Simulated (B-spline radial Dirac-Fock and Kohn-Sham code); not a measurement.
## Elastic electron scattering at 3 keV, Tb to Th

These are calculated numbers from an atomic code on a B-spline grid; the model is relativistic (Dirac) partial waves in the static field of the Dirac-Fock atom with Furness-McCarthy exchange, without polarisation or absorption potentials. σ_tr1 and σ_tr2 weight the cross section with 1 − P₁ and 1 − P₂ of cos θ; "backward" is the share scattered beyond 90°.

```tsv
Z	element	σ (a₀²)	σ_tr1 (a₀²)	σ_tr2 (a₀²)	backward (%)	dσ/dΩ at 90° (a₀²/sr)
65	Tb	6.38	0.678	0.811	3.8	0.0320
66	Dy	6.23	0.687	0.812	4.0	0.0331
67	Ho	6.09	0.696	0.812	4.2	0.0342
68	Er	5.96	0.705	0.811	4.4	0.0352
69	Tm	5.83	0.713	0.810	4.6	0.0363
70	Yb	5.70	0.721	0.808	4.8	0.0373
71	Lu	5.88	0.731	0.812	4.7	0.0383
72	Hf	5.94	0.740	0.817	4.7	0.0392
73	Ta	5.95	0.750	0.821	4.8	0.0401
74	W	5.94	0.759	0.826	4.9	0.0410
75	Re	5.90	0.769	0.831	5.1	0.0417
76	Os	5.85	0.778	0.836	5.2	0.0424
77	Ir	5.79	0.788	0.841	5.3	0.0430
78	Pt	5.47	0.796	0.844	5.8	0.0436
79	Au	5.39	0.805	0.849	5.9	0.0440
80	Hg	5.56	0.815	0.857	5.8	0.0444
81	Tl	6.01	0.825	0.865	5.5	0.0446
82	Pb	6.33	0.834	0.874	5.3	0.0448
83	Bi	6.57	0.844	0.884	5.2	0.0449
84	Po	6.75	0.854	0.894	5.1	0.0449
85	At	6.88	0.864	0.905	5.1	0.0448
86	Rn	6.98	0.874	0.916	5.1	0.0446
87	Fr	8.13	0.885	0.930	4.4	0.0444
88	Ra	9.04	0.896	0.944	4.1	0.0441
89	Ac	9.41	0.906	0.959	3.9	0.0437
90	Th	9.59	0.917	0.973	3.9	0.0433
```
